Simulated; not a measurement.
Species: C2H5F2Ge (charge -1, singlet). It need not be the lowest isomer of its formula. Whether it binds its extra electron was not tested at this geometry. 
Structure (B3LYP-D3(BJ)/def2-TZVP minimum search):
```
Ge
F 1 1.7980
F 1 1.7980 2 102.51
C 1 1.8500 2 111.35 3 119.15
H 4 1.0924 1 111.83 2 -173.89
H 4 1.0924 5 111.57 1 126.09
C 1 1.9965 2 96.74 3 -98.47
H 7 1.0916 1 110.15 2 51.76
H 7 1.0920 8 109.30 1 -120.61
H 7 1.0920 8 109.30 9 -118.79
```
Charge -1, spin multiplicity 1.

Basis-set convergence of Hartree-Fock and CCSD correlation energies (hartree) with the program. Valence correlation only, unless marked. Spin-orbit coupling is left out. The frozen core is the preceding noble-gas configuration, with the filled d and f shells of earlier blocks. No relativistic terms.

```csv
basis,functions,E(HF),"E(corr, CCSD)"
aug-cc-pVDZ,173,-2352.95789,-0.86880
aug-cc-pVTZ,358,-2353.10509,-1.04318
aug-cc-pVQZ,643,-2353.12797,-1.10074
```

Extrapolating the two largest sets (X = 3 and 4) as X^-3: E(corr) = (64·(-1.10074) - 27·(-1.04318))/37 = -1.1427 Eh, an estimate of the basis-set limit. The largest set recovers 96.3 % of it, the smallest 76.0 %.
